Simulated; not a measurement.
Reactions of B2FH3O, SMILES `BOBF`.

Calculated with an electronic-structure code (gas phase, PBE0-D4/def2-TZVP geometries, no zero-point term in ΔE). CBS: MP2 limit from def2 TZ/QZ plus the TZ coupled-cluster correction, frozen cores. This one scheme is used for every species, atoms too. No spin–orbit coupling; open shells (•) take unrestricted orbitals. Spin–orbit coupling would lower the free atoms: a little for B, F, O. Bonds to Ge are less sure, by a few kJ/mol each and by 10 to 20 or more in all where they break to atoms, as the def2 sets lack core-valence functions. Scalar relativity is left out up to krypton. Each species was taken in one conformer, which may not be the lowest. Close contacts that the SMILES don't draw, and that count in the energies: Cl···B 2.09 Å in `BC(C)(C)Cl`.

Question: Order these by ΔE at CCSD(T)/CBS, lowest first. (Estimate.)
A. `BOBF` → 2 B• + F• + 3 H• + O•
B. `BOBF` + `C=N` → `C=NBF` + `BO`
C. `BOBF` + `N=C(F)CO` → `OBOBF` + `CC(=N)F`
D. `BOBF` + `N[CH](O)[GeH2][F]` → `NC(O)BF` + `B[O][GeH2][F]`
E. `BOBF` + `[NH2][AlH2]` → `B[NH][AlH2]` + `OBF`
F. `BOBF` + ethanol → `CCOBF` + `BO`
G. `BOBF` + `CC(C)(C)Cl` → `BC(C)(C)Cl` + `COBF`

Answer: C (-231.9 kJ/mol), F (-32.5 kJ/mol), E (-13.0 kJ/mol), B (+36.8 kJ/mol), D (+73.0 kJ/mol), G (+167.2 kJ/mol), A (+2902.6 kJ/mol).

Largest T1 diagnostic: 0.014, for `C=NBF`.

Wall-clock times of runs on species here (5 to 14 atoms): PBE0-D4/def2-TZVP relaxation (18 runs), 3.9 to 57 s each; PBE0-D4/def2-TZVP vibrational analysis (15 runs), 11 s to 2.4 min each. They ran on 2 to 4 threads of various Arm Neoverse and Intel Xeon processors (where recorded). Some hosts were shared, and the program was a development build.
